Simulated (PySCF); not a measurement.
Isomers of C5H13GeN, from PBE0-D3(BJ)/def2-SVP geometry optimisation, gas phase (PySCF). One conformer each, no zero-point energy, no frequencies.

Question: Which isomer lies lower at this level?
A. `[NH2:1][CH2:2][GeH:3]1[CH2:4][CH2:5][CH2:6][CH2:7]1` with H–N1–C2–Ge3 -58° and 59°, N1–C2–Ge3–C4 -68°, C2–Ge3–C4–C5 -134°, Ge3–C4–C5–C6 37°, C4–C5–C6–C7 -52°, C5–C6–C7–Ge3 38°: A = 3628, B = 1218, C = 1079 MHz, dipole 0.89 D
B. `[CH3:1][C@H:2]1[CH2:3][CH2:4][N:5]([GeH3:6])[CH2:7]1` with C1–C2–C3–C4 125°, C2–C3–C4–N5 23°, C3–C4–N5–Ge6 98°, C4–N5–C7–C2 39°: A = 4114, B = 921.2, C = 849.8 MHz, dipole 0.85 D

Answer: A. That is `N[CH2][GeH]1[CH2]CC[CH2]1`, 4.6 kcal/mol below the other.

```json
{"SMILES": "N[CH2][GeH]1[CH2]CC[CH2]1", "mapped SMILES": "[NH2:1][CH2:2][GeH:3]1[CH2:4][CH2:5][CH2:6][CH2:7]1", "E (Eh)": "-2329.11617", "relative (kcal/mol)": "0.0", "relative (kJ/mol)": "0.0", "dipole (D)": "0.89"}
{"SMILES": "C[C@H]1CC[N]([GeH3])C1", "mapped SMILES": "[CH3:1][C@H:2]1[CH2:3][CH2:4][N:5]([GeH3:6])[CH2:7]1", "E (Eh)": "-2329.10879", "relative (kcal/mol)": "4.6", "relative (kJ/mol)": "19.4", "dipole (D)": "0.85"}
```

As drawn, the lower has an N–H bond, which the higher lacks.

Run times: of two timed runs behind this (PBE0-D3(BJ)/def2-SVP geometry optimisation; inputs of 20 atoms), the shorter needed 2 min of wall time and the longer 3.8 min, on one thread of Arm Neoverse N1. The hosts were shared with other jobs, which can slow a run.
